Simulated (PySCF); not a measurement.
**Bonding in `COC(F)(F)[SiH2]C[SiH2]C`**

C₄H₁₂F₂OSi₂.
Numbering: `[CH3:1][O:2][C:3]([F:4])([F:5])[SiH2:6][CH2:7][SiH2:8][CH3:9]` (hydrogens: H10, H11, H12 on C1; H13, H14 on Si6; H15, H16 on C7; H17, H18 on Si8; H19, H20, H21 on C9)

Geometry (GFN2-xTB, Å), atoms numbered from 1 in this order:
```xyz
21
C4H12F2OSi2 angstrom
C     -2.6934    1.7228   -0.5442
O     -1.9742    0.4964   -0.3992
C     -1.3454    0.0354   -1.4939
F     -0.4606    0.9751   -1.9886
F     -2.2270   -0.1201   -2.5435
Si    -0.4498   -1.6218   -1.0577
C      0.5177   -1.3004    0.5295
Si     1.7921    0.1309    0.4666
C      2.8317    0.0344    2.0552
H     -3.4921    1.6130   -1.2809
H     -3.1136    1.9373    0.4346
H     -2.0192    2.5260   -0.8487
H     -1.5265   -2.6059   -0.9159
H      0.3862   -1.9229   -2.2207
H     -0.1914   -1.0893    1.3311
H      1.0297   -2.2202    0.8111
H      2.6664   -0.0464   -0.6996
H      1.1099    1.4258    0.4151
H      3.3505   -0.9168    2.1344
H      2.2167    0.1463    2.9438
H      3.5832    0.8172    2.0784
```

Bond orders from the PBE0/pcSseg-1 density (PySCF). One conformer (not necessarily the lowest) at the GFN2-xTB geometry, without solvent, vibrations or thermal averaging.

Task: Where do the orders between heavy atoms depart from those drawn in the SMILES?

Result: The largest departure is 0.225, at C3–Si6 (drawn single, 0.775). Drawn single, order below 0.88: C1–O2 (0.863), C3–F4 (0.879), C3–Si6 (0.775) and C7–Si8 (0.876).

Task: Set the Mayer orders of the bonds beside their lengths.

Result: 
```json
{"bond": "C1–O2", "drawn as": "single", "length (Å)": "1.429", "Mayer order": "0.863"}
{"bond": "O2–C3", "drawn as": "single", "length (Å)": "1.344", "Mayer order": "1.057"}
{"bond": "C3–F4", "drawn as": "single", "length (Å)": "1.382", "Mayer order": "0.879"}
{"bond": "C3–F5", "drawn as": "single", "length (Å)": "1.380", "Mayer order": "0.897"}
{"bond": "C3–Si6", "drawn as": "single", "length (Å)": "1.934", "Mayer order": "0.775"}
{"bond": "Si6–C7", "drawn as": "single", "length (Å)": "1.886", "Mayer order": "0.954"}
{"bond": "C7–Si8", "drawn as": "single", "length (Å)": "1.917", "Mayer order": "0.876"}
{"bond": "Si8–C9", "drawn as": "single", "length (Å)": "1.901", "Mayer order": "0.952"}
{"bond": "C1–H10", "drawn as": "single", "length (Å)": "1.092", "Mayer order": "0.963"}
{"bond": "C1–H11", "drawn as": "single", "length (Å)": "1.087", "Mayer order": "0.972"}
{"bond": "C1–H12", "drawn as": "single", "length (Å)": "1.092", "Mayer order": "0.961"}
{"bond": "Si6–H13", "drawn as": "single", "length (Å)": "1.466", "Mayer order": "0.950"}
{"bond": "Si6–H14", "drawn as": "single", "length (Å)": "1.464", "Mayer order": "0.960"}
{"bond": "C7–H15", "drawn as": "single", "length (Å)": "1.091", "Mayer order": "0.929"}
{"bond": "C7–H16", "drawn as": "single", "length (Å)": "1.090", "Mayer order": "0.937"}
{"bond": "Si8–H17", "drawn as": "single", "length (Å)": "1.468", "Mayer order": "0.949"}
{"bond": "Si8–H18", "drawn as": "single", "length (Å)": "1.465", "Mayer order": "0.953"}
{"bond": "C9–H19", "drawn as": "single", "length (Å)": "1.086", "Mayer order": "0.959"}
{"bond": "C9–H20", "drawn as": "single", "length (Å)": "1.086", "Mayer order": "0.959"}
{"bond": "C9–H21", "drawn as": "single", "length (Å)": "1.085", "Mayer order": "0.962"}
```

Bonds between the same two heavy elements. C–O: lowest C1–O2 (0.863, 1.429 Å), highest O2–C3 (1.057, 1.344 Å). C–F: all 2 within 0.02 of one another (0.879 to 0.897). C–Si: lowest C3–Si6 (0.775, 1.934 Å), highest Si6–C7 and Si8–C9 (0.954, 1.886 Å). Bonds named together lie within 0.004.

Task: Sum the orders of all bonds at each heavy atom with more than one neighbour and set the sums beside the valence in the SMILES.

Result: C1 3.759 (drawn 4), O2 1.920 (drawn 2), C3 3.608 (drawn 4), Si6 3.639 (drawn 4), C7 3.696 (drawn 4), Si8 3.730 (drawn 4), C9 3.832 (drawn 4). Orders between atoms that aren't bonded are not in these sums.

For a closed shell the Mayer order of atoms A and B is Σ (PS)μν (PS)νμ over the basis functions μ on A and ν on B, with P the density and S the overlap matrix.

Cost: the PBE0/pcSseg-1 NMR shielding run behind this (21 atoms in its input) took 65 s of wall time on one thread of Arm Neoverse V2, with a peak memory of 1 GiB. The host was shared with other jobs.
